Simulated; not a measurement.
Reaction (formal exchange of groups at the Si–C bond): `C[Si](F)(Cl)C#N` + `BN=C` → `B[Si](C)(F)Cl` + `C=NC#N`

Program: an electronic-structure code. Geometries: PBE0-D4/def2-TZVP. ΔE: electronic, gas phase. CCSD(T)/CBS is the MP2 limit (def2-TZVPP, def2-QZVPP) plus CCSD(T) − MP2 in def2-TZVPP, frozen cores. DFT in def2-TZVPP. B3LYP here is the variant with VWN-RPA as its local correlation; programs differ in this.

`C[Si](F)(Cl)C#N`:

```xyz
9

C    -0.448   -0.399    1.122
Si    0.287    0.572   -0.248
F    -0.473    1.945   -0.453
Cl    2.254    0.960    0.039
C     0.141   -0.335   -1.850
N     0.035   -0.943   -2.821
H    -1.506   -0.587    0.925
H     0.065   -1.358    1.223
H    -0.356    0.146    2.064
```

`BN=C`:

Cartesian coordinates in Å:
```
B -0.494 0.939 -0.755
N 0.018 -0.035 0.028
C 0.489 -0.929 0.748
H 0.083 1.229 -1.763
H -1.508 1.476 -0.414
H 0.209 -1.977 0.612
H 1.203 -0.703 1.545
```

`B[Si](C)(F)Cl`:

Z-matrix (Å, degrees):
```
Si
C 1 1.849
F 1 1.600 2 107.6
B 1 1.997 2 120.2 3 -131.1
Cl 1 2.070 2 109.4 3 116.2
H 2 1.093 1 110.5 3 63.2
H 2 1.092 1 110.4 3 -176.8
H 2 1.092 1 110.4 3 -56.7
H 4 1.195 1 120.2 2 -33.4
H 4 1.194 1 121.2 2 152.4
```

`C=NC#N`:

Cartesian coordinates in Å:
```
C -0.472 -0.179 0.803
N -0.563 0.187 -0.409
C 0.533 0.278 -1.165
N 1.417 0.388 -1.901
H 0.473 -0.433 1.288
H -1.388 -0.240 1.385
```

| level | ΔE (eV) | difference from CCSD(T)/CBS |
| --- | --- | --- |
| PBE-D4 | 2.21 | -0.12 |
| r2SCAN-D4 | 2.30 | -0.03 |
| PBE0-D4 | 2.21 | -0.12 |
| B3LYP-D4 | 2.30 | -0.03 |
| ωB97X-V | 2.22 | -0.11 |
| ωB97M-V | 2.37 | 0.04 |
| B2PLYP | 2.34 | 0.01 |
| PBE | 2.21 | -0.12 |
| r2SCAN | 2.29 | -0.04 |
| PBE0 | 2.21 | -0.12 |
| B3LYP | 2.30 | -0.03 |
| HF/def2-TZVPP | 2.17 | -0.16 |
| MP2/def2-TZVPP | 2.39 | 0.06 |
| SCS-MP2/def2-TZVPP | 2.35 | 0.02 |
| CCSD/def2-TZVPP | 2.30 | -0.03 |
| CCSD(T)/def2-TZVPP | 2.31 | -0.02 |
| HF/def2-QZVPP | 2.18 | -0.15 |
| MP2/def2-QZVPP | 2.41 | 0.08 |
| SCS-MP2/def2-QZVPP | 2.37 | 0.04 |
| HF/CBS(def2) | 2.18 | -0.15 |
| MP2/CBS(def2) | 2.41 | 0.08 |
| CCSD/CBS(def2) | 2.32 | -0.01 |
| CCSD(T)/CBS | 2.33 | 0 |

Largest T1 diagnostic among the species: 0.016.

In def2-TZVPP, CCSD(T) changes the Hartree–Fock value by +0.14 eV (the triples alone add +0.01 eV) and MP2 changes it by +0.22 eV.

CCSD(T)/CBS has its own doubt, a few kJ/mol and more with outer-core shells, so smaller differences from it don't rank the levels.

Wall-clock times of runs on species here (6 to 10 atoms): PBE-D4/def2-TZVPP single point (4 runs), 1.2 to 3.5 s each on 2 to 4 threads; r2SCAN-D4/def2-TZVPP single point (4 runs), 2.4 to 6.5 s each on 2 to 4 threads; wB97M-V/def2-TZVPP single point (4 runs), 5.5 to 16 s each on 2 to 4 threads; PBE0-D4/def2-TZVP vibrational analysis (3 runs), 40 s to 1.8 min each on 2 threads, plus one NVIDIA H100 GPU for one of the runs. They ran on various AMD EPYC and Arm Neoverse processors. The hosts and some GPUs were shared with other jobs. The program was a development build.
